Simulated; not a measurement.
Relaxation of CH9BN2 (13 atoms, charge 0, multiplicity 1), to a largest force component of 0.03 eV/Å in at most 50 steps.

Computed with RKS PBE0/def2-SVP.

```xyz
13
Properties=species:S:1:pos:R:3:forces:R:3
B 0.018 -0.186 -0.061 -0.02 -0.16 -0.43
H -0.010 -0.517 1.093 0.00 -0.26 0.27
N 1.267 -0.163 -0.688 0.05 -0.06 -0.02
H 2.128 -0.412 -0.220 -0.02 0.02 -0.01
H 1.386 0.064 -1.667 0.01 0.00 0.00
C -1.321 0.044 -0.864 0.00 0.00 -0.01
H -1.797 -0.940 -1.029 0.00 0.01 0.00
H -2.057 0.643 -0.305 -0.01 -0.02 -0.01
H -1.174 0.506 -1.853 0.00 0.00 0.00
N 0.063 2.237 1.259 -0.14 -0.36 0.32
H 1.004 2.161 0.877 -0.05 0.00 0.01
H -0.543 2.449 0.468 0.01 0.00 0.04
H -0.185 1.279 1.567 0.16 0.82 -0.16
```

Problem. Where does it end, and by what steps?

Solution. The run converged. After 13 steps the energy has fallen by 0.133 eV; H13 moved furthest, 0.75 Å.

```json
{"step": "0", "energy less start (eV)": "0.0000", "largest force component (eV/Å)": "0.819", "accepted": "yes"}
{"step": "1", "energy less start (eV)": "-0.0922", "largest force component (eV/Å)": "0.291", "accepted": "yes"}
{"step": "2", "energy less start (eV)": "-0.0911", "largest force component (eV/Å)": "0.380", "accepted": "no"}
{"step": "3", "energy less start (eV)": "-0.1080", "largest force component (eV/Å)": "0.113", "accepted": "yes"}
{"step": "4", "energy less start (eV)": "-0.1168", "largest force component (eV/Å)": "0.124", "accepted": "yes"}
{"step": "5", "energy less start (eV)": "-0.1218", "largest force component (eV/Å)": "0.339", "accepted": "yes"}
{"step": "6", "energy less start (eV)": "-0.1253", "largest force component (eV/Å)": "0.202", "accepted": "yes"}
{"step": "7", "energy less start (eV)": "-0.1267", "largest force component (eV/Å)": "0.281", "accepted": "yes"}
{"step": "8", "energy less start (eV)": "-0.1269", "largest force component (eV/Å)": "0.285", "accepted": "yes"}
{"step": "9", "energy less start (eV)": "-0.1023", "largest force component (eV/Å)": "0.759", "accepted": "no"}
{"step": "10", "energy less start (eV)": "-0.1303", "largest force component (eV/Å)": "0.178", "accepted": "yes"}
{"step": "11", "energy less start (eV)": "-0.1302", "largest force component (eV/Å)": "0.187", "accepted": "no"}
{"step": "12", "energy less start (eV)": "-0.1327", "largest force component (eV/Å)": "0.070", "accepted": "yes"}
{"step": "13", "energy less start (eV)": "-0.1329", "largest force component (eV/Å)": "0.024", "accepted": "yes"}
```

```xyz
13
Properties=species:S:1:pos:R:3
B 0.001 -0.410 -0.177
H -0.051 -0.869 0.946
N 1.273 -0.203 -0.716
H 2.125 -0.439 -0.226
H 1.428 0.155 -1.651
C -1.316 -0.087 -0.976
H -1.925 -1.001 -1.086
H -1.944 0.622 -0.409
H -1.149 0.330 -1.983
N 0.200 2.521 1.328
H 0.844 2.024 0.715
H -0.639 2.676 0.771
H -0.069 1.843 2.040
```

Whether the end is a true minimum wasn't checked by a vibrational analysis.

The run took 70 s on 2 threads of Intel(R) Xeon(R) Platinum 8259CL CPU @ 2.50GHz (Skylake/Cascade Lake) (shared host), peak memory 0.22 GiB.
